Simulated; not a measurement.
## Molecular dynamics of BClH₅OP

Input file:

```yaml
crystal:
  periodic: [false, false, false]
  atoms:
    - { symbol: B, position_ang: [0.254801, 0.251478, 0.264315] }
    - { symbol: O, position_ang: [-0.154663, -0.309391, 1.658082] }
    - { symbol: H, position_ang: [-1.11211, -0.52683, 1.626278] }
    - { symbol: Cl, position_ang: [1.771801, -0.487383, -0.356782] }
    - { symbol: H, position_ang: [-0.666689, 0.368268, -0.500988] }
    - { symbol: P, position_ang: [0.580844, 2.41365, 1.047699] }
    - { symbol: H, position_ang: [1.970248, 2.25981, 0.787981] }
    - { symbol: H, position_ang: [0.150394, 2.748471, -0.266502] }
    - { symbol: H, position_ang: [-0.008122, 0.970627, 1.688217] }
basis:
  gaussian: { orbitals: "6-31G*" }
hamiltonian:
  xc: revpbe
  dispersion: d4
md:
  timestep: 0.5
  n_steps: 200
  ensemble: nve
  temperature: 300.0
  initial_velocities: maxwell_boltzmann
  seed: 10291
```

Launched with:

```bash
$ dft run input.yaml --threads 1 --pin off --max-ram 2048MiB --backend cpu --events-out ev --progress --plain --runs-dir out
```

It starts at the highest image of a converged band. Of that band: Neighbouring images differ by up to 1.4 eV, so the band resolves the path poorly. A vibrational analysis at the climbing image gives one clearly imaginary mode, 1139i cm⁻¹: a first-order saddle point.

Output, in part (step lines, the closing report, with atoms numbered from 0):

```
md step     0: t =     0.00 fs  T =   300.0 K  F+E_penalty+E_count = -24610.52397388 eV  E_kin = 0.271446 eV  conserved = -24610.25252788 eV  (27 SCF iters)
[... lines left out ...]
Total energy: -24610.75335273 eV, -904.4285039449 hartree
Atom 0 at     0.324911     0.584919     0.058775 Å, force     0.468522     0.111691     0.201459 eV/Å
Atom 1 at    -0.504066    -0.519618     1.914410 Å, force    -0.216862     0.694873     1.457880 eV/Å
Atom 2 at    -1.439995    -0.478863     2.305909 Å, force     1.216136     0.078510    -0.835014 eV/Å
Atom 3 at     1.862739    -0.425865    -0.349723 Å, force    -1.617476     0.881591     0.405795 eV/Å
Atom 4 at    -0.719978     0.476963    -0.532035 Å, force     0.263230    -0.587938    -0.069630 eV/Å
Atom 5 at     0.695087     2.341553     0.919732 Å, force     1.060035    -0.890214     0.222824 eV/Å
Atom 6 at     1.129225     2.775236    -0.398634 Å, force    -0.472699     0.375003     0.380803 eV/Å
Atom 7 at    -0.594593     2.934724     1.139182 Å, force    -0.128454    -0.064527    -0.786074 eV/Å
Atom 8 at     0.044323    -0.074962     2.640285 Å, force    -0.572431    -0.598989    -0.978044 eV/Å
Dipole moment:    -0.646834     0.061679     0.500348 e Å
```

The steps, from the saved trajectory:

| time (fs) | T (K) | potential energy less start (eV) | conserved less start (meV/atom) |
| --- | --- | --- | --- |
| 0 | 300 | 0.000 | 0.00 |
| 3 | 250 | 0.045 | 0.03 |
| 6 | 185 | 0.104 | 0.03 |
| 9 | 143 | 0.142 | 0.04 |
| 12 | 165 | 0.122 | 0.02 |
| 15 | 187 | 0.102 | 0.02 |
| 18 | 171 | 0.117 | 0.02 |
| 21 | 149 | 0.137 | 0.02 |
| 24 | 125 | 0.159 | 0.04 |
| 27 | 152 | 0.134 | 0.02 |
| 30 | 183 | 0.107 | 0.04 |
| 33 | 263 | 0.034 | 0.03 |
| 36 | 379 | -0.071 | 0.00 |
| 39 | 566 | -0.241 | 0.02 |
| 42 | 794 | -0.447 | -0.02 |
| 45 | 1014 | -0.646 | -0.02 |
| 48 | 1159 | -0.777 | 0.01 |
| 51 | 1080 | -0.706 | -0.09 |
| 54 | 810 | -0.462 | 0.01 |
| 57 | 551 | -0.227 | 0.03 |
| 60 | 447 | -0.134 | -0.06 |
| 63 | 483 | -0.165 | 0.05 |
| 66 | 657 | -0.324 | -0.05 |
| 69 | 761 | -0.418 | -0.12 |
| 72 | 705 | -0.366 | 0.05 |
| 75 | 739 | -0.398 | -0.06 |
| 78 | 699 | -0.362 | -0.11 |
| 81 | 487 | -0.169 | 0.04 |
| 84 | 361 | -0.056 | -0.04 |
| 87 | 332 | -0.029 | -0.04 |
| 90 | 446 | -0.131 | 0.03 |
| 93 | 641 | -0.310 | -0.10 |
| 96 | 665 | -0.331 | -0.06 |
| 99 | 587 | -0.260 | 0.00 |

The run went to its last step. The conserved energy stayed within 0.14 meV per atom of its start (net change -0.0013 meV per atom), so the integration is sound. The kinetic energy rose, since the run started high on the potential surface and went downhill. It ends in pieces (BClH3P + H2O), so much of that is their flight and rotation, not heat. A run of 0.1 ps of so small a system gives no equilibrium averages. The orbitals stay closed-shell, which can raise the energy where a bond breaks towards radicals; this wasn't checked here.

Between its relaxed ends the band would form B1–P6, O2–H9 and break P6–H9. These pairs go: B1–P6 2.32 → 1.99 Å, O2–H9 1.29 → 1.01 Å, P6–H9 1.69 → 3.04 Å. In the last frame they stand as after the step (other bonds may differ from the relaxed reactants and products). Also parted: B1–O2 1.56 → 2.31 Å. It ends as BClH3P + H2O. Pairs count as bonded within 1.25 times the sum of covalent radii (0.12 Å more for H–H).

Last frame:

```xyz
9
Properties=species:S:1:pos:R:3
B 0.325 0.585 0.059
O -0.504 -0.520 1.914
H -1.440 -0.479 2.306
Cl 1.863 -0.426 -0.350
H -0.720 0.477 -0.532
P 0.695 2.342 0.920
H 1.129 2.775 -0.399
H -0.595 2.935 1.139
H 0.044 -0.075 2.640
```

Run time: 9.5 min on 1 thread of Arm Neoverse V1, on a shared host, peak memory 0.12 GiB.
